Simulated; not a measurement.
Stepwise reaction of `[CH3][Sc]([F])[F]` with hydrogen chloride, as a gas-phase model of exchange steps in deposition or etching. ΔE in kJ/mol.

Gas-phase electronic energies from the program, PBE0-D4/def2-TZVP geometries. CCSD(T)/CBS is the MP2 limit (def2-TZVPP, def2-QZVPP) plus CCSD(T) − MP2 in def2-TZVPP, frozen cores. This one scheme is used for every species. DFT in def2-TZVPP. B3LYP here is the variant with VWN-RPA as its local correlation; programs differ in this. For Sc outer-core shells are correlated without core-valence functions, which leaves a few kJ/mol of doubt a bond. Scalar relativity is left out up to krypton.

| step | reaction | PBE-D4 | B3LYP-D4 | ωB97M-V | CCSD(T)/CBS |
| --- | --- | --- | --- | --- | --- |
| 1 | `[CH3][Sc]([F])[F]` + HCl → `[CH3][Sc]([F])[Cl]` + H–F | 13.7 | 11.8 | 11.1 | 2.3 |
| 2 | `[CH3][Sc]([F])[Cl]` + HCl → `[CH3][Sc]([Cl])[Cl]` + H–F | 16.2 | 13.9 | 14.3 | 4.0 |

(1) By hand: ΔE of the 2 steps together at CCSD(T)/CBS.

Results:

(1) (2.3) + (4.0) = 6.3 kJ/mol, or 3.1 kJ/mol a step.

In ΔE the steps differ by no more than 1.7 kJ/mol. PBE-D4 differs from CCSD(T)/CBS by 11.4 to 12.2 kJ/mol a step. Isolated molecules leave out the surface, adducts and barriers. Largest T1 diagnostic: 0.016.

Wall times of runs on species here (2 to 7 atoms): CCSD(T)/def2-QZVPP single point (2 runs), 0.75 to 0.95 s each on 2 threads; CCSD(T)/def2-TZVPP single point (5 runs), 0.25 to 87 s each on 2 to 4 threads. The processor was Arm Neoverse V2 (where recorded). Some hosts were shared with other jobs. The program was a development build.
